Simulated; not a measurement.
`C[NH][Al]([CH3])[Cl]` + `O=C/C=C\O` → `[CH3][Al-]1([Cl])[O]C=CC=[O+]1` + CH₃NH₂ at 400 K and 1 bar (ligand exchange at the Al–N bond).

Program: an electronic-structure code. Geometries: PBE0-D4/def2-TZVP. ΔE: electronic, gas phase. CCSD(T)/CBS is the MP2 limit (def2-TZVPP, def2-QZVPP) plus CCSD(T) − MP2 in def2-TZVPP, frozen cores. Each species was taken in one conformer, which may not be the lowest.

```csv
species,CCSD(T)/CBS energy (Eh),H − E (kJ/mol),S (J/(mol·K))
`C[NH][Al]([CH3])[Cl]`,-836.93186,278.8,416.4
`O=C/C=C\O`,-266.88308,200.8,313.0
`[CH3][Al-]1([Cl])[O]C=CC=[O+]1`,-1008.12664,297.3,453.4
CH₃NH₂,-95.75281,185.4,256.0
```

H − E and S are ideal-gas, rigid-rotor, harmonic terms from PBE0-D4/def2-TZVP, for one conformer and one mirror image of each species. 1 Eh = 2625.50 kJ/mol, R = 8.31446 J/(mol·K).

**Question.** By hand: ΔE, ΔH, ΔS and ΔG.

**Answer.** ΔE = (-1008.12664) + (-95.75281) − (-836.93186) − (-266.88308) = -0.06451 Eh = -169.4 kJ/mol. Δ(H − E) = 297.3 + 185.4 − 278.8 − 200.8 = 3.1, so ΔH = -166.3 kJ/mol. ΔS = 453.4 + 256.0 − 416.4 − 313.0 = -20.0 J/(mol·K). ΔG = -166.3 − 400 × (-20.0)/1000 = -158.3 kJ/mol.

**Question.** By hand: the equilibrium constant, and the temperature at which ΔG would vanish if ΔH and ΔS stayed fixed.

**Answer.** log₁₀ K = −ΔG/(RT ln 10) = 20.7. ΔG = 0 at ΔH/ΔS = 8315 K, far beyond where these terms or the molecules hold.

ΔH outweighs TΔS. A doubt of 5 kJ/mol in ΔE shifts log₁₀ K by 0.7 here. Other conformers and mirror images would add mixing entropy, several J/(mol·K) or more a flexible species. Modes under 60 cm⁻¹, often nearly free rotors, make the harmonic entropy too high. These are equilibria of isolated gas molecules and say nothing of rates. Largest T1 diagnostic: 0.018 (customary marks: 0.02 for closed shells, 0.045 for open ones).

Wall times of runs on species here (7 to 14 atoms): PBE0-D4/def2-TZVPP single point (4 runs), 1.1 to 3.9 s each on 2 to 4 threads, plus one NVIDIA H100 GPU for one of the runs; PBE0-D4/def2-TZVP vibrational analysis (4 runs), 25 s to 3.3 min each on 2 to 4 threads, plus one NVIDIA H100 GPU for one of the runs. They ran on AMD EPYC 7R13 or Arm Neoverse V1 (where recorded). Some hosts and some GPUs were shared, so the times are rough. The program was a development build.
